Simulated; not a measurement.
The gradient vanishes at this geometry of [CF2(CH3)]+.

```xyz
7

C      0.3725     0.6616     0.1958
F      1.5909     0.6502     0.4700
F     -0.1619     1.7857     0.2741
C     -0.3460    -0.5367    -0.1750
H      0.1826    -0.9974    -1.0191
H     -0.2539    -1.2435     0.6613
H     -1.3842    -0.3196    -0.4070
```
Charge +1, spin multiplicity 1.

Question: Is this stationary point a minimum or a saddle point for frozen-core MP2/def2-TZVP, restricted as run? Give the evidence from the Hessian.

Answer: First-order saddle, 66i cm⁻¹. Vibrational wavenumbers (cm⁻¹): 66i, 426, 574, 606, 919, 1030 (the lowest ones). The lowest imaginary mode moves mainly H6, H5, H7. Stepping along it and relaxing lowers the energy by 0.27 kJ/mol: the bonds are kept, in a shape that is trigonal planar (that point against this one: another conformation, F–C–C–H torsions 27/89/155° against 2/54/59/121/126/178°), and the point group is then Cs (minimum).
